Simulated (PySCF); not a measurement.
Input of a response calculation (the driver script's job line, then coordinates in Å):

```
{"job": {"kind": "uv", "xc": "CAM-B3LYP", "basis": "def2-SVPD", "ip": false, "nstates": 15}, "charge": 0, "multiplicity": 1}
Ti    -0.334305     0.672414    -1.288709
S     -0.534158     0.912229     0.912456
C      0.322631    -0.622049     1.417042
H     -0.243220    -1.501014     1.079283
H      0.374863    -0.613205     2.514079
H      1.339964    -0.646941     1.002701
Cl     1.795962     0.546828    -1.713916
Cl    -1.291242     2.395488    -2.162528
Cl    -1.297754    -1.213189    -1.786078
```

Its output, with some lines taken out ([cut]):

```
coarse grid: 45312 points
cycle   1  E = -2667.5592261877  dE =  4.478e-01  |g| = 8.009e-01  |ddm| = 3.665e+00
cycle   2  E = -2660.6526650211  dE =  6.907e+00  |g| = 6.380e+00  |ddm| = 4.810e+00
cycle   3  E = -2667.5868036812  dE = -6.934e+00  |g| = 9.562e-01  |ddm| = 3.198e+00
cycle   4  E = -2667.7759405469  dE = -1.891e-01  |g| = 2.200e-01  |ddm| = 6.643e-01
cycle   5  E = -2667.7873508250  dE = -1.141e-02  |g| = 5.378e-02  |ddm| = 2.592e-01
cycle   6  E = -2667.7881405638  dE = -7.897e-04  |g| = 6.484e-03  |ddm| = 8.267e-02
cycle   7  E = -2667.7881564069  dE = -1.584e-05  |g| = 4.056e-03  |ddm| = 1.316e-02
cycle   8  E = -2667.7881627840  dE = -6.377e-06  |g| = 1.123e-03  |ddm| = 5.894e-03
final grid: 87568 points
cycle   9  E = -2667.7881308692  dE = -4.676e-07  |g| = 1.466e-03  |ddm| = 3.731e-03
cycle  10  E = -2667.7881283863  dE =  2.483e-06  |g| = 3.538e-03  |ddm| = 5.491e-03
cycle  11  E = -2667.7881316035  dE = -3.217e-06  |g| = 5.045e-04  |ddm| = 4.286e-03
cycle  12  E = -2667.7881316972  dE = -9.370e-08  |g| = 1.381e-04  |ddm| = 7.170e-04
cycle  13  E = -2667.7881317444  dE = -4.720e-08  |g| = 5.320e-05  |ddm| = 9.413e-04
cycle  14  E = -2667.7881317462  dE = -1.774e-09  |g| = 1.389e-05  |ddm| = 1.487e-04
cycle  15  E = -2667.7881317464  dE = -1.664e-10  |g| = 5.164e-06  |ddm| = 4.192e-05
converged SCF energy = -2667.7881317464

Static polarisability (au): isotropic 114.343, principal 104.273 109.235 129.521

Singlet excitations
state   eV       nm        f      main configurations
  1   2.8204    439.6   0.00178   H->L 0.97
[cut]
  3   3.6679    338.0   0.00066   H->L+2 0.94
  4   3.7475    330.8   0.00280   H-1->L 0.85
[cut]
  6   3.8685    320.5   0.00001   H-1->L+1 0.70, H->L+4 0.18
  7   3.9632    312.8   0.01397   H->L+3 0.83, H-1->L+4 0.11
  8   4.4946    275.9   0.00453   H-2->L 0.93
[cut]
 10   4.7359    261.8   0.00359   H-2->L+1 0.80, H-3->L 0.11
 11   4.7547    260.8   0.00147   H-1->L+3 0.87
 12   4.9585    250.0   0.00193   H-4->L 0.78, H-3->L+1 0.09
[cut]
 14   5.1291    241.7   0.00139   H-3->L+1 0.60, H-2->L+2 0.28
 15   5.1701    239.8   0.00928   H-4->L+1 0.56, H-5->L 0.30

[cut]
```

Method: TDDFT CAM-B3LYP/def2-SVPD, vertical, gas phase, core orbitals frozen in the response in PySCF 2.14.0, density-fitted response routines. Geometry: PBE0-D3(BJ)/def2-SVP; no solvent, vibrations or thermal averaging. Note that the optimisation stopped short of convergence; the values belong to its last geometry.

Task: What stood in the cut lines?

Result: 
```
  2   3.3458    370.6   0.01537   H->L+1 0.85
  5   3.7910    327.0   0.00306   H->L+4 0.76, H-1->L+1 0.18
  9   4.6403    267.2   0.00086   H-1->L+2 0.87
 13   4.9793    249.0   0.01905   H-3->L 0.76, H-2->L+1 0.08
Triplet excitations (Tamm-Dancoff, eV): 2.6081 2.6806 3.3791 3.4158
```

Task: What is the total energy of state 9 at this geometry?

Result: -2667.78813 + 0.17053 = -2667.61760 hartree.

Task: How many basis functions and electrons does this run hold?

Result: 186 basis functions for 98 electrons in 49 doubly occupied orbitals.

Task: What is the polarisability anisotropy, √(½[(α1 − α2)² + (α2 − α3)² + (α3 − α1)²])?

Result: 23.17 au.

Task: Write the structure that the coordinates describe.

Result: Ti(SMe)Cl3 (`C[S][Ti]([Cl])([Cl])[Cl]`) (CH3Cl3STi).

The SCF starts on a coarse grid; the energy jumps when the final grid takes over, and dE counts afresh there. H and L stand for HOMO and LUMO.

Time and hardware: the TDDFT CAM-B3LYP/def2-SVPD run behind this (9 atoms in its input) took 92 s of wall time on one thread of AMD EPYC, with a peak memory of 0.9 GiB. The host was shared with other jobs.
